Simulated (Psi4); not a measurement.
C2H6Be (SMILES [CH3][Be][CH3]), singlet, geometry from GFN2-xTB (such geometries of metal compounds can be far from the true shape).

Input for Psi4:
```
memory 2 GB

molecule mol {
0 1
  Be    0.007439    0.001798   -0.020084
  C     1.343258    0.169613   -1.098410
  H     2.062860   -0.647992   -1.043150
  H     1.939407    1.068895   -0.940478
  H     1.058887    0.212014   -2.150435
  C    -1.337441   -0.187255    1.043311
  H    -1.907740   -1.101152    0.872912
  H    -2.076415    0.611892    0.975924
  H    -1.071648   -0.224685    2.100242
}

set basis 6-311g**
set reference rks

energy('b3lyp')
print_variables()
```

Predict the nuclear repulsion energy from B3LYP/6-311G** (Psi4).

50.6621 Eh

Predict the total energy from B3LYP/6-311G**.

-94.6155 Eh

What is the computed number of basis functions (B3LYP/6-311G**)?

90

What is the computed dipole moment (B3LYP/6-311G**)?

0.02 D. This is a residue of the input geometry, whose C–Be–C angle is slightly bent; with a linear C–Be–C axis and equivalent methyl groups the dipole is zero by symmetry.
